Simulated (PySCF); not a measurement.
A GIAO shielding run with PySCF 2.14.0 with density-fitted response routines (density fitting, scalar relativity only through the core potential, gas phase) on cis-Ru(CN)2(CO)4 (N#[C][Ru]([C]#N)(<-[C-]#[O+])(<-[C-]#[O+])(<-[C-]#[O+])<-[C-]#[O+], C6N2O4Ru):

```
$ OMP_NUM_THREADS=1 python probes_run.py task.json out

{"job": {"kind": "nmr", "xc": "PBE0", "basis": {"default": "pcSseg-1", "Ru": "def2-TZVP"}}, "charge": 0, "multiplicity": 1}
Ru    -0.107842    -0.003008    -0.111086
C     -0.107760    -0.020779     1.929928
N     -0.149528    -0.031515     3.090579
C      0.020867     0.014847    -2.067762
O      0.123918     0.026521    -3.195227
C      1.932805    -0.000426    -0.062970
N      3.094141    -0.000537    -0.074358
C     -2.067006    -0.007411    -0.025950
O     -3.196379    -0.010744     0.053318
C      0.047206     1.943431     0.064772
O      0.186802     3.052625     0.215850
C      0.054109    -1.952388     0.034647
O      0.199309    -3.062736     0.170480
```

Hardware: 1 thread of an Arm Neoverse N1, shared host. The job also computes population analyses, field gradients.

Problem. How large is the calculation?

Solution. 98 electrons, 244 basis functions and 1301 auxiliary functions.

Problem. How long does it take, and how much memory does it need?

Solution. 2.5 min of wall time, with 16 SCF cycles and 5 response iterations; peak memory 1.4 GiB. Times on a shared host scatter by some tens of per cent.

Problem. And these other runs on the same molecule and hardware: GIAO shielding at wB97X-D/pcSseg-1 (def2-TZVP on Ru)?

Solution. wB97X-D/pcSseg-1 (def2-TZVP on Ru): 244 functions, 2.4 min.
